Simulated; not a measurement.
The numbers below are computed, except where a source is named.
Species: Db+. Configuration: [Rn] 5f14 6d2 7s2.

Level of theory: scalar-relativistic Kohn-Sham, exchange-only LDA, spin-polarised, spherical densities, finite nucleus; open shells are filled with parallel spins first (spin-orbit coupling, left out, can overturn this in heavy ions); Fermi nuclear charge, rms radius 5.96 fm (estimated from 0.836 A^(1/3) + 0.57 fm) (a radial shooting solver on a logarithmic mesh with Libxc functionals).

Energy parts (hartree):
total: -39417.9244
kinetic: 49602.8188
electron-nucleus: -102758.7831
Hartree: 14311.1695
exchange: -573.1296

Orbitals (lengths in bohr, moments of r in powers of bohr; r(max) is where P^2 peaks):
| orbital | occ. | eigenvalue (hartree) | <r> | <1/r> | r(max) |
|---|---|---|---|---|---|
| 1s up | 1 | -5935.700 | 0.01106 | 159.5 | 0.006220 |
| 1s down | 1 | -5935.700 | 0.01106 | 159.5 | 0.006220 |
| 2s up | 1 | -1171.694 | 0.04638 | 37.70 | 0.03883 |
| 2s down | 1 | -1171.692 | 0.04638 | 37.70 | 0.03883 |
| 2p up | 3 | -918.8860 | 0.04521 | 28.72 | 0.03477 |
| 2p down | 3 | -918.8848 | 0.04521 | 28.72 | 0.03477 |
| 3s up | 1 | -308.1408 | 0.1203 | 13.65 | 0.1112 |
| 3s down | 1 | -308.1405 | 0.1203 | 13.65 | 0.1112 |
| 3p up | 3 | -239.9510 | 0.1279 | 11.19 | 0.1176 |
| 3p down | 3 | -239.9506 | 0.1279 | 11.19 | 0.1176 |
| 3d up | 5 | -192.5772 | 0.1173 | 10.19 | 0.09688 |
| 3d down | 5 | -192.5764 | 0.1173 | 10.19 | 0.09689 |
| 4s up | 1 | -84.64217 | 0.2574 | 5.988 | 0.2464 |
| 4s down | 1 | -84.64122 | 0.2574 | 5.988 | 0.2464 |
| 4p up | 3 | -62.50215 | 0.2837 | 5.036 | 0.2704 |
| 4p down | 3 | -62.50121 | 0.2837 | 5.036 | 0.2704 |
| 4d up | 5 | -44.46076 | 0.2929 | 4.529 | 0.2729 |
| 4d down | 5 | -44.45967 | 0.2929 | 4.529 | 0.2729 |
| 4f up | 7 | -26.80336 | 0.2806 | 4.186 | 0.2314 |
| 4f down | 7 | -26.80240 | 0.2806 | 4.186 | 0.2314 |
| 5s up | 1 | -20.50751 | 0.5151 | 2.809 | 0.4959 |
| 5s down | 1 | -20.50551 | 0.5152 | 2.809 | 0.4959 |
| 5p up | 3 | -13.26635 | 0.5893 | 2.349 | 0.5603 |
| 5p down | 3 | -13.26457 | 0.5893 | 2.349 | 0.5603 |
| 5d up | 5 | -6.92008 | 0.6749 | 1.984 | 0.6210 |
| 5d down | 5 | -6.91787 | 0.6747 | 1.984 | 0.6210 |
| 5f up | 7 | -1.13619 | 0.9023 | 1.461 | 0.7228 |
| 5f down | 7 | -1.12690 | 0.8970 | 1.468 | 0.7223 |
| 6s up | 1 | -3.36611 | 1.112 | 1.206 | 1.022 |
| 6s down | 1 | -3.34902 | 1.108 | 1.211 | 1.020 |
| 6p up | 3 | -1.64785 | 1.414 | 0.9180 | 1.251 |
| 6p down | 3 | -1.61368 | 1.405 | 0.9251 | 1.246 |
| 6d up | 2 | -0.37867 | 2.298 | 0.5558 | 1.801 |
| 6d down | 0 | -0.32729 | 2.336 | 0.5521 | 1.784 |
| 7s up | 1 | -0.48192 | 2.893 | 0.4340 | 2.535 |
| 7s down | 1 | -0.43318 | 2.965 | 0.4235 | 2.561 |

The highest occupied level is 6d up at -10.304 eV. The density falls to 0.001 e/bohr^3 at r = 4.54 bohr. The spin density at the nucleus is -4.36 e/bohr^3 (1s -0.12, 2s -1.58, 3s 0.61, 4s 0.44, 5s 0.58, 6s -50.33, 7s 46.04).

Time and hardware: the calculation behind this took 2.6 s on one thread (processor not recorded).
